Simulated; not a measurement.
Ar, configuration [Ne] 3s2 3p5 4f1 (not the ground configuration). Calculated with a radial shooting solver on a logarithmic mesh with Libxc functionals: non-relativistic Kohn-Sham, revPBE, spin-unpolarised, spherical densities, point nucleus.

X-ray form factor f0, the Fourier transform of the density (f0(0) = 18):

sin(theta)/lambda (1/angstrom)  f0 (electrons)
0.05                                    16.579
0.1                                     15.652
0.15                                    14.283
0.2                                     12.806
0.25                                    11.428
0.3                                     10.257
0.4                                      8.591
0.5                                      7.572
0.6                                      6.850
0.8                                      5.606
1                                        4.430
1.25                                     3.229
1.5                                      2.413
2                                        1.607

Run time: the calculation behind this needed 0.18 s (wall time) on one thread (processor not recorded).
